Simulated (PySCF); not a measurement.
Cartesian coordinates in Å; atom numbers follow the order of the lines, from 1:
```xyz
17

F     0.5896   -2.0739   -0.4184
C    -0.4662   -1.4794    0.2435
C    -0.5324    0.0037   -0.0583
Si   -2.2018    0.7261    0.5234
C     0.6399    0.7591    0.5732
Si    2.3758    0.1827    0.0207
H    -1.3649   -2.0072   -0.0924
H    -0.3054   -1.6672    1.3098
H    -0.4582    0.1086   -1.1465
H    -2.2403    2.1418    0.1610
H    -3.3012    0.0051   -0.1202
H    -2.3027    0.5774    1.9764
H     0.5641    0.6913    1.6614
H     0.5345    1.8182    0.3277
H     3.3043    1.2674    0.3640
H     2.7825   -1.0212    0.7402
H     2.3755   -0.0205   -1.4261
```

Geometry: GFN2-xTB; GIAO shifts from PySCF, gas phase, non-relativistic, averaged over equivalent atoms.

At OLYP/pcSseg-1 (171 basis functions, 24 s wall time on 1 thread of an Intel Xeon 6975P-C, shared host):
```
      atoms  δ (ppm)
         F1   -231.2
         C2     90.7
         C3     28.8
         C5     14.2
        Si6    -69.4
        Si4    -69.5
         H7     5.16
         H8     4.61
H15/H16/H17     3.88
H10/H11/H12     3.69
         H9     1.69
        H14     1.14
        H13     0.67
```

Chemical shifts δ = σref − σ; $^{19}$F (σ = 147.91 ppm) against CFCl3; TMS for $^{13}$C (σ = 183.31 ppm) and $^{29}$Si (σ = 344.58 ppm) and $^{1}$H (σ = 31.74 ppm), all at this level.

Question: Predict the values at mPW1PW91/pcSseg-1 on the same geometry.

Answer: 
```json
{"atoms": "F1", "δ at mPW1PW91/pcSseg-1": "-227.1", "change": "+4.1"}
{"atoms": "C2", "δ at mPW1PW91/pcSseg-1": "90.2", "change": "-0.5"}
{"atoms": "C3", "δ at mPW1PW91/pcSseg-1": "26.4", "change": "-2.4"}
{"atoms": "C5", "δ at mPW1PW91/pcSseg-1": "12.2", "change": "-2.0"}
{"atoms": "Si6", "δ at mPW1PW91/pcSseg-1": "-65.5", "change": "+3.9"}
{"atoms": "Si4", "δ at mPW1PW91/pcSseg-1": "-65.5", "change": "+4.0"}
{"atoms": "H7", "δ at mPW1PW91/pcSseg-1": "4.98", "change": "-0.18"}
{"atoms": "H8", "δ at mPW1PW91/pcSseg-1": "4.47", "change": "-0.14"}
{"atoms": "H15/H16/H17", "δ at mPW1PW91/pcSseg-1": "3.89", "change": "+0.01"}
{"atoms": "H10/H11/H12", "δ at mPW1PW91/pcSseg-1": "3.71", "change": "+0.02"}
{"atoms": "H9", "δ at mPW1PW91/pcSseg-1": "1.57", "change": "-0.12"}
{"atoms": "H14", "δ at mPW1PW91/pcSseg-1": "1.02", "change": "-0.12"}
{"atoms": "H13", "δ at mPW1PW91/pcSseg-1": "0.57", "change": "-0.10"}
```

Referencing at the same level of theory: $^{19}$F (σref 171.58) vs CFCl3; $^{13}$C (σref 186.06) and $^{29}$Si (σref 347.91) and $^{1}$H (σref 31.77) vs TMS.

The largest change is at F1 (fluorine on an sp3 carbon). Cost: 171 basis functions. The order of the carbon signals is the same at both levels.

Unscaled 19F shifts against computed CFCl3 carry errors that often reach 10 to 50 ppm.
